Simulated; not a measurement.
Input:

Input:
```yaml
crystal:
  periodic: [false, false, false]
  atoms:
    - {symbol: Cs, position_ang: [-0.00000000, -0.00000000, -1.22009712]}
    - {symbol: Br, position_ang: [0.00000000, 0.00000000, 1.91729547]}
basis:
  gaussian:
    orbitals: def2-TZVPD
hamiltonian:
  xc: {name: PBE-QIDH}
magnetization: {spin_polarized: false}
correlation: {electrons: outside_noble_gas}
```

### Question
Which total energy does the run end on?

### Answer
-2593.65446 Eh (PBE-QIDH/def2-TZVPD). The basis has 89 functions.
